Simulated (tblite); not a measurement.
Compound: C6H11NOSi.
SMILES with atom numbers: `[H]/[N:5]=[C:4](\[CH2:3][O:2][CH3:1])[CH2:6][C:7]#[C:8][SiH3:9]` (hydrogens: H10, H11, H12 on C1; H13, H14 on C3; H15 on N5; H16, H17 on C6; H18, H19, H20 on Si9)

Computed with GFN2-xTB (tblite), gas phase: L-BFGS steps from a force-field or distance-geometry start until the largest atomic force falls under 0.01 eV/Å.

Geometry at step 4:
```
atom  x, y, z in Å
C1     -3.2976   -0.2998   -0.9678
O2     -2.5788    0.3140    0.0725
C3     -1.2097    0.4965   -0.2373
C4     -0.5058    1.1366    0.9466
N5     -1.0995    1.3269    2.0359
C6      0.9402    1.5512    0.7585
C7      1.8141    0.4226    0.4404
C8      2.5418   -0.5152    0.1908
Si9     3.6579   -1.9619   -0.1803
H10    -2.8947   -1.2958   -1.1868
H11    -3.2668    0.3164   -1.8742
H12    -4.3366   -0.4081   -0.6545
H13    -0.7434   -0.4785   -0.4510
H14    -1.1077    1.1432   -1.1223
H15    -2.0657    1.0000    1.9688
H16     1.2849    2.0432    1.6755
H17     0.9886    2.2934   -0.0501
H18     4.1731   -2.5541    1.0639
H19     2.9066   -2.9948   -0.9153
H20     4.7938   -1.5251   -1.0090
```

**Question.** Give the atomic forces at this geometry.

**Answer.** 
| atom | Fx (eV/Å) | Fy (eV/Å) | Fz (eV/Å) |
| --- | --- | --- | --- |
| C1 | 0.024 | 0.010 | 0.002 |
| O2 | 0.054 | -0.006 | -0.026 |
| C3 | 0.011 | -0.026 | -0.076 |
| C4 | -0.060 | -0.108 | -0.032 |
| N5 | 0.087 | 0.017 | -0.065 |
| C6 | -0.059 | -0.107 | -0.043 |
| C7 | 0.176 | -0.320 | -0.065 |
| C8 | -0.234 | 0.255 | 0.066 |
| Si9 | -0.067 | 0.081 | 0.021 |
| H10 | 0.040 | 0.012 | -0.068 |
| H11 | 0.028 | -0.052 | -0.058 |
| H12 | 0.120 | 0.101 | 0.145 |
| H13 | 0.092 | 0.043 | -0.084 |
| H14 | 0.053 | -0.056 | -0.070 |
| H15 | 0.043 | 0.124 | 0.309 |
| H16 | -0.062 | -0.173 | -0.028 |
| H17 | 0.018 | -0.146 | -0.009 |
| H18 | -0.099 | 0.132 | -0.040 |
| H19 | -0.029 | 0.151 | 0.056 |
| H20 | -0.137 | 0.067 | 0.067 |

The largest, 0.37 eV/Å, acts on C7; the rms over all components is 0.106 eV/Å. The forces sum to zero within rounding, as they must for an isolated molecule in no field.

**Question.** Give the force on C7 in Eh/bohr and in nN.

**Answer.** 0.371 eV/Å ÷ 51.422 = 0.00721 Eh/bohr, and 0.371 eV/Å × 1.602 = 0.59 nN.

**Question.** How far is this geometry from the end of the optimisation?

**Answer.** 0.078 eV above it, and 0.163 Å rms away after alignment. The bonds farthest from their final lengths, with half the difference of the two atoms' forces along the bond (positive lengthens):

```json
{"bond": "C8–Si9", "now (Å)": "1.864", "final (Å)": "1.845", "force along bond (eV/Å)": "+0.12"}
{"bond": "C6–C7", "now (Å)": "1.462", "final (Å)": "1.450", "force along bond (eV/Å)": "+0.15"}
{"bond": "O2–C3", "now (Å)": "1.416", "final (Å)": "1.407", "force along bond (eV/Å)": "-0.02"}
{"bond": "C7≡C8", "now (Å)": "1.213", "final (Å)": "1.205", "force along bond (eV/Å)": "-0.36"}
{"bond": "C4–C6", "now (Å)": "1.516", "final (Å)": "1.509", "force along bond (eV/Å)": "0.00"}
{"bond": "Si9–H20", "now (Å)": "1.472", "final (Å)": "1.465", "force along bond (eV/Å)": "-0.04"}
```

The angle farthest from its final value is C3–C4–N5, 121.4° against 125.8°.

Of the 2 listed bonds off by 0.010 Å or more, this force points towards the final length in 0.

What follows is the cost of the whole relaxation. On one thread, Arm Neoverse V1 (aarch64), no GPU (shared host), this took 0.7 s wall.
